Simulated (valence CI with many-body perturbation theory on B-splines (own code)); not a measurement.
# Sg24+: E2, M1 decay

Level of theory: configuration interaction combined with many-body perturbation theory (CI+MBPT): four valence electrons over a frozen Dirac-Fock core [Xe] 4f14 5d10, radial functions for each j: 8 s, 8 p, 9 d, 9 f, 6 g, 3 h, 2 i, with the one-electron correlation potential Σ1 (screened to all orders), the two-electron term Σ2, the three-electron term Σ3, Breit, model QED; selected single and double excitations, second order for the rest, scaled by the run's own slope (own B-spline code, finite nucleus).

No measured spectrum was set against this ion. As an estimate, terms of the open shell hold to a few per cent of their energy, and close levels can change places; configurations with another count of f electrons can be misplaced by thousands of cm⁻¹. Core correlation moves these levels by up to 20000 cm⁻¹, and in measured spectra 5 to 20 % of such shifts remained as error; rates that hang on mixing are uncertain with them. The start configuration was taken from a lighter ion of the sequence.

Lines 1 to 49 of 49 in falling wavelength, among levels below 20.218 eV, chosen from the decays that carry over 1 % of a level's rate. Wavelengths and rates use the calculated energies, so an error of 2000 cm⁻¹ moves a line at 7781 Å by 16 % and its rate by three times that or more. Electric multipoles are in the length gauge, E1 and E2 with the static RPA response of the core. S is in atomic units (e²a₀⁴ for E2 and M2, e²a₀⁶ for E3), for M1 in squared Bohr magnetons. Weak lines are less certain than strong ones. Lines between different terms over intervals too small for the method are left out, as are lines whose strength nearly cancels. The highest levels of a list are the least certain.

Levels are named by their leading jj configuration (3d3/2^4 stands for four electrons in 3d with j = 3/2), which in mixed levels can hold well under half, so a name can repeat and another be missing. Letters in brackets count levels of one name in rising energy.

```csv
λ vac (Å),Upper,Lower,Type,A (s⁻¹),S (a.u.)
10810,(5f5/2 5f7/2 6s^2) J=1,(5f5/2 5f7/2 6s^2) J=2,M1,8.53e+00,1.20e+00
9348,(5f5/2^3 6s) J=5,(5f5/2^3 6s) J=4,M1,4.17e+01,1.39e+01
7781,(5f5/2^2 5f7/2 6s) J=8,(5f5/2^2 5f7/2 6s) J=7 [a],M1,4.92e+01,1.46e+01
7700,(5f5/2^2 6s^2) J=2,(5f5/2^2 6s^2) J=4,E2,1.52e-03,1.84e-01
5410,(5f5/2^2 5f7/2 6s) J=7 [a],(5f5/2^2 5f7/2 6s) J=6 [a],M1,2.53e+02,2.23e+01
5268,(5f5/2 5f7/2 6s^2) J=2,(5f5/2 5f7/2 6s^2) J=3,M1,5.20e+01,1.41e+00
4369,(5f5/2 5f7/2^2 6s) J=8,(5f5/2^2 5f7/2 6s) J=7 [b],M1,1.05e+02,5.53e+00
4219,(5f5/2 5f7/2 6s^2) J=6,(5f5/2 5f7/2 6s^2) J=5,M1,1.62e+02,5.88e+00
3630,(5f5/2^2 5f7/2 6s) J=4 [c],(5f5/2^3 6s) J=3,M1,5.96e+02,9.52e+00
3444,(5f5/2 5f7/2 6s^2) J=1,(5f5/2^2 6s^2) J=0,M1,3.50e+02,1.59e+00
3349,(5f5/2 5f7/2^2 6s) J=6 [a],(5f5/2^2 5f7/2 6s) J=6 [b],M1,1.67e+02,3.02e+00
3225,(5f5/2^2 5f7/2 6s) J=6 [a],(5f5/2^3 6s) J=5,M1,1.33e+03,2.15e+01
3213,(5f5/2^3 5f7/2) J=5,(5f5/2^4) J=4,M1,1.28e+03,1.73e+01
3198,(5f5/2 5f7/2^2 6s) J=8,(5f5/2^2 5f7/2 6s) J=8,M1,4.76e+02,9.81e+00
3193,(5f7/2^2 6s^2) J=6,(5f5/2 5f7/2 6s^2) J=6,M1,2.41e+02,3.78e+00
3075,(5f5/2^2 5f7/2 6s) J=2 [a],(5f5/2^3 6s) J=1,M1,4.03e+02,2.17e+00
3020,(5f5/2 5f7/2^2 6s) J=7 [a],(5f5/2^2 5f7/2 6s) J=7 [a],M1,2.39e+02,3.67e+00
2916,(5f5/2 5f7/2^2 6s) J=7 [b],(5f5/2^2 5f7/2 6s) J=7 [b],M1,5.04e+02,6.94e+00
2768,(5f5/2^2 6s^2) J=0,(5f5/2^2 6s^2) J=2,E2,9.61e-01,1.39e-01
2707,(5f5/2 5f7/2 6s^2) J=3,(5f5/2^2 6s^2) J=2,M1,9.47e+02,4.88e+00
2640,(5f5/2 5f7/2^2 6s) J=6 [a],(5f5/2^2 5f7/2 6s) J=5 [b],M1,1.28e+02,1.14e+00
2621,(5f7/2^2 6s^2) J=2,(5f5/2 5f7/2 6s^2) J=1,M1,3.71e+02,1.24e+00
2518,(5f5/2^2 5f7/2 6s) J=7 [b],(5f5/2^2 5f7/2 6s) J=6 [a],M1,9.13e+01,8.10e-01
2414,(5f5/2 5f7/2^2 6s) J=5 [a],(5f5/2^2 5f7/2 6s) J=5 [b],M1,8.91e+02,5.11e+00
2370,(5f5/2 5f7/2 6s^2) J=5,(5f5/2^2 6s^2) J=4,M1,1.63e+03,8.84e+00
2336,(5f5/2^2 5f7/2 6s) J=3 [b],(5f5/2^3 6s) J=2 [a],M1,6.81e+02,2.25e+00
2266,(5f5/2 5f7/2^2 6s) J=8,(5f5/2^2 5f7/2 6s) J=7 [a],M1,6.26e+02,4.59e+00
2192,(5f7/2^2 6s^2) J=4,(5f5/2 5f7/2 6s^2) J=3,M1,1.11e+03,3.89e+00
2186,(5f7/2^2 6s^2) J=4,(5f5/2 5f7/2 6s^2) J=4,M1,9.34e+02,3.25e+00
2185,(5f5/2^2 5f7/2 6s) J=5 [a],(5f5/2^3 6s) J=4,M1,1.56e+03,6.65e+00
2124,(5f5/2 5f7/2^2 6s) J=7 [b],(5f5/2^2 5f7/2 6s) J=6 [b],M1,8.51e+02,4.54e+00
2110,(5f7/2^2 6s^2) J=2,(5f5/2 5f7/2 6s^2) J=2,M1,1.35e+03,2.36e+00
2066,(5f5/2 5f7/2^2 6s) J=6 [b],(5f5/2^2 5f7/2 6s) J=5 [b],M1,9.48e+02,4.03e+00
2008,(5f5/2 5f7/2 6s^2) J=4,(5f5/2^2 6s^2) J=4,M1,5.63e+02,1.52e+00
2003,(5f5/2 5f7/2 6s^2) J=3,(5f5/2^2 6s^2) J=4,M1,5.66e+01,1.18e-01
2003,(5f5/2^2 5f7/2 6s) J=5 [b],(5f5/2^3 6s) J=5,M1,9.21e+02,3.02e+00
1938,(5f5/2 5f7/2^2 6s) J=7 [a],(5f5/2^2 5f7/2 6s) J=6 [a],M1,2.04e+03,8.25e+00
1930,(5f5/2^2 5f7/2 6s) J=0,(5f5/2^3 6s) J=1,M1,7.10e+02,1.89e-01
1896,(5f5/2 5f7/2^2 6s) J=6 [a],(5f5/2^2 5f7/2 6s) J=5 [a],M1,2.45e+03,8.04e+00
1874,(5f7/2^2 6s^2) J=4,(5f5/2 5f7/2 6s^2) J=5,M1,1.45e+02,3.18e-01
1818,(5f7/2^2 6s^2) J=6,(5f5/2 5f7/2 6s^2) J=5,M1,1.72e+03,4.98e+00
1801,(5f5/2^2 5f7/2 6s) J=4 [a],(5f5/2^3 6s) J=4,M1,1.02e+03,2.00e+00
1788,(5f5/2 5f7/2 6s^2) J=2,(5f5/2^2 6s^2) J=2,M1,1.01e+03,1.07e+00
1726,(5f5/2^2 5f7/2 6s) J=6 [b],(5f5/2^3 6s) J=5,M1,1.69e+02,4.18e-01
1649,(5f5/2^2 5f7/2 6s) J=5 [b],(5f5/2^3 6s) J=4,M1,2.92e+02,5.35e-01
1535,(5f5/2 5f7/2 6s^2) J=1,(5f5/2^2 6s^2) J=2,M1,1.79e+02,7.20e-02
1506,(5f7/2^2 6s^2) J=2,(5f5/2 5f7/2 6s^2) J=3,M1,6.27e+02,3.97e-01
1246,(5f7/2^2 6s^2) J=0,(5f5/2 5f7/2 6s^2) J=1,M1,5.77e+03,4.14e-01
1139,(5f5/2 5f7/2^2 6s) J=6 [a],(5f5/2^3 6s) J=5,M1,1.16e+02,8.29e-02
```

The run behind this took 9.2 min of wall time on one thread of Intel Xeon at 2.3 GHz. The host was shared with other jobs.
